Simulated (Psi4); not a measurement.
ruthenium atom (Ru), quintet (core potentials on Ru). Base run: B3LYP/def2-SV(P) (Psi4 1.11).

The Psi4 input:
```
memory 2 GB

molecule mol {
0 5
  Ru    0.000000    0.000000    0.000000
}

set basis def2-sv(p)
set reference uks

energy('b3lyp')
print_variables()
```

Each row names what was changed in the base input (with any setting that the change needs).

| change | ΔE vs base (kcal/mol) | <S^2> | SCF cycles | outcome |
|---|---|---|---|---|
| base | 0.000 | 6.001 | 15 | converged |
| charge = 0; multiplicity = 9 | 225.6 | 20.000 | 7 | converged |
| charge = -1; multiplicity = 2 | 16.38 | 1.079 | 14 | converged |
| charge = 0; multiplicity = 7 | 84.8 | 12.001 | 13 | converged |
| charge = 2; multiplicity = 5 | 569.4 | 6.002 | 10 | converged |
| charge = 1; multiplicity = 4 | 176.3 | 3.752 | 14 | converged |
| charge = 0; multiplicity = 3 | - | - | - | not converged |
| charge = 1; multiplicity = 2 | 199.7 | 1.750 | 13 | converged |

Open shells are given as the SCF converged; they aren't shown to be the lowest states, and a large step between rows can be another state.

All states are at the same geometry, so the differences are vertical. Another spin state of an ion may lie lower. Anions depend strongly on diffuse functions, and one that lies above the neutral species isn't bound at this level. A row whose <S^2> is well above S(S+1) is a mixture of spin states.
